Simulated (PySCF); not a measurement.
# [Ac(HCN)]3+: one run

[Ac(HCN)]3+ (singlet). PySCF 2.14.0, RKS PBE0, Ac Stuttgart RSC 1997 with ECP60, N def2-SVP, C def2-SVP, H def2-SVP; non-relativistic Hamiltonian with scalar-relativistic core potentials where named; density fitting; no spin-orbit coupling. Purpose: finer grid at the relaxed geometry.

```python
mol = gto.M(atom='''
Ac     0.00000     0.00000    -0.18959
N      0.00000    -0.00000     2.25514
C      0.00000     0.00000     3.41715
H      0.00000    -0.00000     4.52716''',
    basis={'Ac': 'Stuttgart RSC 1997', 'N': 'def2-SVP', 'C': 'def2-SVP', 'H': 'def2-SVP'},
    ecp={'Ac': 'Stuttgart RSC 1997'},
    charge=3, spin=0)
mf = dft.RKS(mol, xc='PBE0')
mf.grids.atom_grid = (75, 302)  # f atoms: unpruned, at least (60, 302)
mf = mf.density_fit()  # fitting sets: Ac AutoAux, N def2-universal-JKFIT, C def2-universal-JKFIT, H def2-universal-JKFIT
mf.conv_tol = 1e-09; mf.max_cycle = 55
mf.kernel(dm0)  # dm0: converged density of the relaxed state
mf.nuc_grad_method().kernel()
```

Run from Python with OMP_NUM_THREADS=2; the lines above give its settings. Where DIIS fails, smearing, a level shift and second-order steps follow.
It took 16 s on 2 threads of Arm Neoverse V1 (shared host), with gradient, populations and further properties, from an already converged density.

**Question.** Where do the frontier levels lie, over both spins?

**Answer.** HOMO -25.78 eV, LUMO -17.58 eV. 

**Question.** What does the SCF print?

**Answer.** 
```
init E= -467.643161468157
cycle= 1 E= -467.643161510743  delta_E= -4.26e-08  |g|= 3.65e-05  |ddm|= 0.0481
cycle= 2 E= -467.643161510793  delta_E= -5.01e-11  |g|= 1.73e-05  |ddm|= 7.22e-05
Extra cycle  E= -467.643161510734  delta_E= 5.85e-11  |g|= 2.2e-05  |ddm|= 0.000228
converged SCF energy = -467.643161510734
```

**Question.** What are the Mulliken charges and spins?

**Answer.** 
```tsv
atom	charge (e)	spin (e)
Ac1	2.592	0.000
N2	-0.235	0.000
C3	0.343	0.000
H4	0.299	0.000
```

**Question.** What forces act on the atoms (eV/Å)?

**Answer.** 
```
Ac  0.00 0.00 0.00
N   0.00 0.00 0.00
C   0.00 0.00 0.00
H   0.00 0.00 0.00
```
Forces carry noise of the integration grid, about 0.01 to 0.03 eV/Å.
